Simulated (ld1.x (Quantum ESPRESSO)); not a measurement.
## Pseudopotential generation for niobium: ultrasoft, revPBE, scalar-relativistic.

ld1.x (Quantum ESPRESSO) 7.5 input, shortened:

```
&input
   title='Nb', zed=41., rel=1, dft='REVPBE', iswitch=3,
   config='[Kr] 4d4 5s1 5p0'
 /
 &inputp
   pseudotype=3, tm=.true., lloc=-1, rcloc=1.50,
   nlcc=.false.,
   which_augfun='PSQ', rmatch_augfun=1.80
 /
6
5S  1  0   1.00   0.00  2.35  2.65  0.0
5S  1  0   0.00   0.60  2.35  2.65  0.0
4P  2  1   6.00   0.00  1.80  1.95  0.0
5P  3  1   0.00   0.00  1.80  1.95  0.0
4D  3  2   4.00   0.00  1.65  1.80  0.0
4D  3  2   0.00   1.00  1.65  1.80  0.0
 &test
   configts(1)='4p6 4d4 5s1 5p0'
 /
```

All-electron outer shells of the reference configuration (revPBE, scalar-relativistic, ld1.x):

| shell | level (eV) | outermost node (bohr) | outermost maximum (bohr) |
| --- | --- | --- | --- |
| 3d | -196.22 | – | 0.34 |
| 4s | -58.35 | 0.53 | 1.04 |
| 4p | -34.48 | 0.54 | 1.12 |
| 5s | -3.90 | 1.41 | 3.08 |
| 4d | -2.99 | 0.55 | 1.49 |
| 5p | -1.08 | 1.63 | 4.26 |

Problem. Is a potential produced?

Solution. No. ld1.x (Quantum ESPRESSO) 7.5 stopped with "find_q: problem finding q": no Bessel wave vectors were found that match the logarithmic derivative at the chosen radius.

The calculation behind this lasted 0.16 s of wall time on one thread (processor not recorded).
